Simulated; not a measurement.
Results of a calculation; reference values are marked as such.
Species: At7+. Configuration: [Xe] 4f14 5d10. Level of theory: non-relativistic Kohn-Sham, TPSS, spin-polarised, spherical densities, point nucleus; meta-GGA in the generalised Kohn-Sham scheme; relativity is left out, which matters for an element this heavy (a radial shooting solver on a logarithmic mesh with Libxc functionals).

Unscreened Slater integrals over Kohn-Sham orbitals (cm^-1). They are taken over the spin-up orbitals.

integral    value
F0(5d,5d)  183780
F2(5d,5d)   98039
F4(5d,5d)   66509
F0(5d,5p)  196270
F2(5d,5p)  103810
G1(5d,5p)  130820
G3(5d,5p)   82389
F0(5d,5s)  200580
G2(5d,5s)   99508
F0(5d,4f)  233800
F2(5d,4f)   59579
F4(5d,4f)   28347
G1(5d,4f)   17096
G3(5d,4f)   17570
G5(5d,4f)   14536
F0(5p,5p)  212300
F2(5p,5p)  115330
F0(5p,5s)  218010
G1(5p,5s)  151850
F0(5p,4f)  263720
F2(5p,4f)   77099
G2(5p,4f)   23478
G4(5p,4f)   21397
F0(5s,5s)  224340
F0(5s,4f)  275920
G3(5s,4f)   25467
F0(4f,4f)  487980
F2(4f,4f)  249030
F4(4f,4f)  160160
F6(4f,4f)  116410

Cost: the calculation behind this needed 0.23 s on one thread (processor not recorded).
